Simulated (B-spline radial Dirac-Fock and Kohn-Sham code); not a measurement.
## Cf³⁵⁺: scattering cross sections and density moments

System: Cf³⁵⁺, [Kr] 4d10 4f14 5s2 5p1.

Method: relativistic Hartree-Fock (Dirac-Fock) wave functions, averaged over the configuration. Computed with a radial B-spline solver.

| Property | Result |
| --- | --- |
| Sum of ⟨r⟩ | 14.31 bohr |
| Sum of ⟨r²⟩ | 4.917 bohr² |
| Sum of ⟨1/r⟩ | 842.76 per bohr |
| Langevin diamagnetic susceptibility | -3.89 × 10⁻⁶ cm³/mol |
| Lamb shielding (α²/3)Σ⟨1/r⟩ | 14960 ppm |

Coherent scattering is the Thomson cross section weighted by f₀², without anomalous dispersion; incoherent scattering is Klein-Nishina weighted by S. The Lamb formula is the non-relativistic shielding expression. Electron correlation is left out. A dash stands where the photon energy is too low for the impulse approximation behind that column.

| hν (keV) | coherent (b) | incoherent (b) | incoherent per electron (b) |
| --- | --- | --- | --- |
| 1 | 2631 | – | – |
| 2 | 2601 | – | – |
| 5 | 2414 | – | – |
| 8.0478 | 2123 | 3.204 | 0.0509 |
| 10 | 1918 | 4.391 | 0.0697 |
| 20 | 1073 | 9.875 | 0.157 |
| 30 | 655.6 | 13.92 | 0.221 |
| 500 | 6.398 | 17.36 | 0.276 |

Incoherent scattering overtakes coherent scattering between 30 and 500 keV.
